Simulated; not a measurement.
Trial structure: SiH2(CH3)2, start shape: trigonal monopyramidal, C at the apex.

```xyz
11

Si    -0.6319     0.0000    -0.7568
C     -0.6319     0.0000     1.0514
H     -1.6594     0.0000     1.4153
H     -0.1182    -0.8898     1.4153
H     -0.1182     0.8898     1.4153
C      1.1763     0.0000    -0.7568
H      1.5401     0.0000     0.2707
H      1.5401    -0.8898    -1.2705
H      1.5401     0.8898    -1.2705
H     -1.3185     1.1891    -0.7568
H     -1.3185    -1.1891    -0.7568
```
Charge 0, spin multiplicity 1.

Method: PBE0/def2-TZVP, restricted as run.

After 8 energy evaluations the energy has fallen by 42.2 kcal/mol and the intended bonds are there, in a shape that is tetrahedral. The end point (Cs): first-order saddle, 165i cm⁻¹. The lowest imaginary mode moves mainly H8, H9, H7. The symmetry of the start probably held the run here.
Pushed off the saddle, the structure relaxes by a further 1.47 kcal/mol and now the bonds are those of the previous point, in a shape that is tetrahedral (now against before: another conformation, C–Si–C–H torsions 60/180° against 0/60/120/180°). The end point (C2v): minimum.

Final distances Si1–C2 1.873 Å, Si1–C6 1.873 Å, Si1–H10 1.491 Å, Si1–H11 1.491 Å; angles at Si1 107, 109, 109, 109, 109, 112°.

Bonds are judged by distance (1.2 times the sum of covalent radii, 1.32 for bridging hydrogen, 1.5 where pieces are held stiffly; atoms across a flat four-ring of two O, N, S or halogen bridges, and doubly bridged s-block atoms, are not joined).
